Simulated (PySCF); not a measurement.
Isomers of C3H5N. All species are isolated molecules in the gas phase. One relaxed conformer stands for each flexible species; it need not be the lowest. Strings in code marks are SMILES.

The HOMO from two functionals at the same geometries (PBE0-D4/def2-TZVP), both in PySCF: PBE-D3(BJ)/def2-TZVP and PBE0-D4/def2-TZVP. 

```csv
species,PBE0-D4/def2-TZVP (eV)
`[H]/N=C\C=C` (C–C–C–N torsion 180°),-7.75
`C(=C=N)C`,-6.50
`C(C#C)N`,-7.27
`CNC#C`,-6.22
```

What does PBE-D3(BJ)/def2-TZVP give for each?


- `[H]/N=C\C=C` (C–C–C–N torsion 180°): -6.18
- `C(=C=N)C`: -5.31
- `C(C#C)N`: -5.79
- `CNC#C`: -5.00
Over these rows, drawn at random from the members with no instability flagged (it was tested for open shells, ions and some series alone), PBE minus PBE0-D4: mean +1.36 eV, from +1.18 eV to +1.57 eV.
